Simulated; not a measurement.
All-electron atom: La in [Xe] 5d1 6s2. Method: scalar-relativistic Kohn-Sham, PBE, spin-unpolarised, spherical densities, finite nucleus; Fermi nuclear charge, rms radius 4.855 fm; computed with a radial shooting solver on a logarithmic mesh with Libxc functionals.

X-ray form factor f0, the Fourier transform of the density (f0(0) = 57):

sin(theta)/lambda (1/angstrom)  f0 (electrons)
0.05                                    55.416
0.1                                     52.049
0.15                                    48.536
0.2                                     45.221
0.25                                    42.103
0.3                                     39.241
0.4                                     34.406
0.5                                     30.516
0.6                                     27.223
0.8                                     22.026
1                                       18.545
1.25                                    15.704
1.5                                     13.452
2                                        9.519

Run time: the run behind this took 0.15 s (wall time) on one thread (processor not recorded).
